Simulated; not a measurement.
The gradient vanishes at this geometry of GeH6Si2.

```xyz
9

Si    -0.6196     1.1924     0.2086
Ge     1.3602    -0.0682    -0.1608
Si    -0.7656    -1.1229    -0.0449
H     -0.8312     1.7710     1.5498
H     -1.1048     2.0550    -0.8863
H      2.0415     0.0373    -1.5169
H      2.3243    -0.2562     1.0009
H     -1.3393    -1.6622    -1.2933
H     -1.0656    -1.9462     1.1428
```
Charge 0, spin multiplicity 1.

Q: Is this stationary point a minimum or a saddle point for frozen-core MP2/def2-TZVP, restricted? Give the evidence from the Hessian.

A: Minimum. Harmonic wavenumbers (cm⁻¹): 182, 226, 323, 323, 343, 407, 478, 587, 603, 606, 661, 675, 840, 914, 915, 2224, 2244, 2286, 2286, 2310, 2316.
